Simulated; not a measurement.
Calculation: PBE-D3(BJ)/def2-SVP. No frequencies were computed at this level.

Input:
```yaml
crystal:
  periodic: [false, false, false]
  atoms:
    - { symbol: Si, position_ang: [2.312186, -0.000009, 1.635241] }
    - { symbol: Si, position_ang: [0.123712, 2.176399, 1.62616] }
    - { symbol: Si, position_ang: [-2.056122, 0.000014, 1.625867] }
    - { symbol: Si, position_ang: [0.123689, -2.176394, 1.626167] }
    - { symbol: Si, position_ang: [2.299911, -0.000015, -1.450812] }
    - { symbol: Si, position_ang: [0.121079, 2.177766, -1.45418] }
    - { symbol: Si, position_ang: [-2.056041, 0.000008, -1.454045] }
    - { symbol: Si, position_ang: [0.121056, -2.177772, -1.454172] }
    - { symbol: O, position_ang: [1.462707, 1.337271, 1.979234] }
    - { symbol: O, position_ang: [1.462693, -1.337279, 1.979239] }
    - { symbol: O, position_ang: [2.800139, -0.000015, 0.089164] }
    - { symbol: O, position_ang: [-1.20686, 1.329257, 1.973131] }
    - { symbol: O, position_ang: [0.12549, 2.66333, 0.086288] }
    - { symbol: O, position_ang: [-1.206874, -1.329237, 1.973136] }
    - { symbol: O, position_ang: [-2.543475, 0.000013, 0.085882] }
    - { symbol: O, position_ang: [0.125462, -2.663331, 0.086297] }
    - { symbol: O, position_ang: [1.455927, 1.333804, -1.792728] }
    - { symbol: O, position_ang: [1.455913, -1.333826, -1.792723] }
    - { symbol: O, position_ang: [-1.211508, 1.332843, -1.799797] }
    - { symbol: O, position_ang: [-1.211522, -1.332836, -1.799793] }
    - { symbol: H, position_ang: [0.124417, 3.353498, 2.458608] }
    - { symbol: H, position_ang: [-3.23348, 0.000021, 2.458172] }
    - { symbol: H, position_ang: [0.124382, -3.353491, 2.458619] }
    - { symbol: H, position_ang: [3.47708, -0.000022, -2.283163] }
    - { symbol: H, position_ang: [0.121782, 3.355021, -2.286629] }
    - { symbol: H, position_ang: [-3.23389, 0.000013, -2.286146] }
    - { symbol: H, position_ang: [0.121747, -3.35503, -2.286617] }
basis:
  gaussian: { orbitals: def2-svp }
hamiltonian:
  xc: pbe
  dispersion: d3bj
relax:
  max_steps: 150
  f_tol: 0.02
scf:
  lower_state_search: light
magnetization:
  spin_polarized: true
  initial_magnetization: 1
```

Output:

```
Functional definition: PBE
3690 factors; their error is unknown
mean field evaluation 1: about -87579.6907 eV, gradient 1.2e2 eV
mean field evaluation 2: about -87442.6067 eV, gradient 2.2e2 eV
mean field evaluation 4: about -87630.5999 eV, gradient 9.7e0 eV
mean field evaluation 8: about -87630.9980 eV, gradient 2.3e-1 eV
mean field evaluation 16: about -87630.7288 eV, gradient 1.3e-3 eV
mean field -87630.72877413 eV, -3220.3698842081 hartree, gradient 7.7e-6 eV, S^2 0.751058; 0 other end points of the search recorded, 0 dependent functions left out
reference -87630.72883816 eV, -3220.3698865610 hartree; 108, 107 occupied and 239, 240 virtual orbitals, 3690 factors
relax step   1: F+E_penalty+E_count = -87632.19834939 eV  Δ(F+E_penalty+E_count) = +0.000e0 eV  max|allowed force component| = 2.236e0 eV/Å  Δτ_max = 0.0000 Å  (38 SCF iters, accepted)
these checks for a lower state are left out or cut short: starts, cluster_reference, orbital_swaps, neighbouring_geometries, increment
3690 factors; their error is unknown
mean field -87631.71407773 eV, -3220.4060934475 hartree, gradient 9.1e-6 eV, S^2 0.751128; 0 other end points of the search recorded, 0 dependent functions left out
reference -87631.71414241 eV, -3220.4060958243 hartree; 108, 107 occupied and 239, 240 virtual orbitals, 3690 factors
relax step   2: F+E_penalty+E_count = -87633.14765144 eV  Δ(F+E_penalty+E_count) = -9.493e-1 eV  max|allowed force component| = 1.161e0 eV/Å  Δτ_max = 0.0767 Å  (35 SCF iters, accepted)
these checks for a lower state are left out or cut short: starts, cluster_reference, orbital_swaps, neighbouring_geometries, increment
3690 factors; their error is unknown
mean field evaluation 32: about -87632.2276 eV, gradient 6.4e0 eV
mean field -87632.05260604 eV, -3220.4185341333 hartree, gradient 2.3e-5 eV, S^2 0.751213; 0 other end points of the search recorded, 0 dependent functions left out
reference -87632.05267125 eV, -3220.4185365298 hartree; 108, 107 occupied and 239, 240 virtual orbitals, 3690 factors
relax step   3: F+E_penalty+E_count = -87633.45099488 eV  Δ(F+E_penalty+E_count) = -3.033e-1 eV  max|allowed force component| = 1.700e-1 eV/Å  Δτ_max = 0.0698 Å  (34 SCF iters, accepted)
these checks for a lower state are left out or cut short: starts, cluster_reference, orbital_swaps, neighbouring_geometries, increment
3690 factors; their error is unknown
mean field -87632.05915798 eV, -3220.4187749125 hartree, gradient 1.6e-5 eV, S^2 0.751219; 0 other end points of the search recorded, 0 dependent functions left out
reference -87632.05922303 eV, -3220.4187773033 hartree; 108, 107 occupied and 239, 240 virtual orbitals, 3690 factors
relax step   4: F+E_penalty+E_count = -87633.45605571 eV  Δ(F+E_penalty+E_count) = -5.061e-3 eV  max|allowed force component| = 4.989e-3 eV/Å  Δτ_max = 0.0059 Å  (36 SCF iters, accepted)
3690 factors; their error is unknown
mean field evaluation 64: about -87632.0592 eV, gradient 1.2e-3 eV
mean field -87632.05915798 eV, -3220.4187749125 hartree, gradient 1.6e-5 eV, S^2 0.751219; 1 other end points of the search recorded, 0 dependent functions left out
reference -87632.05922303 eV, -3220.4187773033 hartree; 108, 107 occupied and 239, 240 virtual orbitals, 3690 factors
Total energy: -87633.45612077 eV, -3220.4701123483 hartree
Atom 0 at     2.399137    -0.000009     1.696337 Å, force    -0.000694     0.000000    -0.000845 eV/Å
Atom 1 at     0.126128     2.259609     1.687026 Å, force     0.001886    -0.000028     0.001151 eV/Å
Atom 2 at    -2.127381     0.000014     1.685407 Å, force     0.002448    -0.000000     0.003006 eV/Å
Atom 3 at     0.126104    -2.259604     1.687034 Å, force     0.001886     0.000028     0.001151 eV/Å
Atom 4 at     2.385914    -0.000015    -1.508208 Å, force     0.001550    -0.000000     0.001476 eV/Å
Atom 5 at     0.127738     2.255406    -1.504367 Å, force     0.003141     0.001219     0.001835 eV/Å
Atom 6 at    -2.127928     0.000008    -1.504931 Å, force    -0.000894     0.000000    -0.000754 eV/Å
Atom 7 at     0.127714    -2.255412    -1.504359 Å, force     0.003141    -0.001219     0.001835 eV/Å
Atom 8 at     1.487814     1.361148     2.013974 Å, force    -0.000139    -0.000869    -0.000476 eV/Å
Atom 9 at     1.487800    -1.361156     2.013979 Å, force    -0.000139     0.000869    -0.000476 eV/Å
Atom 10 at     2.849571    -0.000015     0.089680 Å, force    -0.000786     0.000000     0.000656 eV/Å
Atom 11 at    -1.230316     1.358669     2.012346 Å, force    -0.003113     0.004064     0.000651 eV/Å
Atom 12 at     0.127151     2.717069     0.090739 Å, force    -0.002651     0.003462     0.000661 eV/Å
Atom 13 at    -1.230330    -1.358649     2.012351 Å, force    -0.003113    -0.004064     0.000651 eV/Å
Atom 14 at    -2.588706     0.000013     0.090379 Å, force     0.000255    -0.000000    -0.000670 eV/Å
Atom 15 at     0.127123    -2.717070     0.090748 Å, force    -0.002651    -0.003462     0.000661 eV/Å
Atom 16 at     1.486703     1.358393    -1.830073 Å, force     0.001002    -0.000178    -0.004989 eV/Å
Atom 17 at     1.486688    -1.358416    -1.830067 Å, force     0.001002     0.000178    -0.004989 eV/Å
Atom 18 at    -1.230878     1.358657    -1.831704 Å, force    -0.000601    -0.000432     0.000005 eV/Å
Atom 19 at    -1.230893    -1.358650    -1.831700 Å, force    -0.000601     0.000432     0.000005 eV/Å
Atom 20 at     0.122938     3.468961     2.539630 Å, force    -0.001428     0.000152    -0.000824 eV/Å
Atom 21 at    -3.336105     0.000022     2.539173 Å, force     0.000945    -0.000000     0.000784 eV/Å
Atom 22 at     0.122902    -3.468954     2.539641 Å, force    -0.001428    -0.000152    -0.000824 eV/Å
Atom 23 at     3.591415    -0.000023    -2.366256 Å, force    -0.001169     0.000000    -0.001059 eV/Å
Atom 24 at     0.127946     3.463637    -2.358827 Å, force     0.000928     0.000059     0.000646 eV/Å
Atom 25 at    -3.336560     0.000013    -2.358738 Å, force     0.000292    -0.000000     0.000083 eV/Å
Atom 26 at     0.127910    -3.463647    -2.358815 Å, force     0.000928    -0.000059     0.000646 eV/Å
Dipole moment:    -0.018207     0.000000    -0.012846 e Å
```

Cost: about 8 core-minutes (a rough figure).
